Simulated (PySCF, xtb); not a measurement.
B(H)(Cl)2(HNMe2) (C2H8BCl2N), SMILES CNC.ClBCl (of its parts, which are bonded in the computed structure), neutral, multiplicity 1.

Harmonic wavenumbers (cm⁻¹) from GFN2-xTB in xtb at its own minimum, in rising order: 83, 175, 196, 223, 238, 255, 313, 414, 447, 589, 620, 650, 946, 991, 1006, 1021, 1052, 1078, 1161, 1211, 1244, 1324, 1398, 1414, 1449, 1463, 1466, 1480, 2524, 3010, 3014, 3040, 3046, 3047, 3053, 3297.

What does PBE-D3(BJ)/def2-SVP (PySCF) give at its own minimum? (The exact figures need the calculation; the answer reports its results.)

94, 187, 211, 229, 248, 262, 332, 420, 478, 647, 695, 730, 896, 989, 997, 1026, 1031, 1103, 1141, 1205, 1252, 1357, 1364, 1388, 1410, 1417, 1424, 1443, 2495, 2991, 2994, 3097, 3102, 3115, 3119, 3377. Paired by order, the mean absolute difference is 31 cm⁻¹ and the zero-point energies are 68.5 and 69.0 kcal/mol.
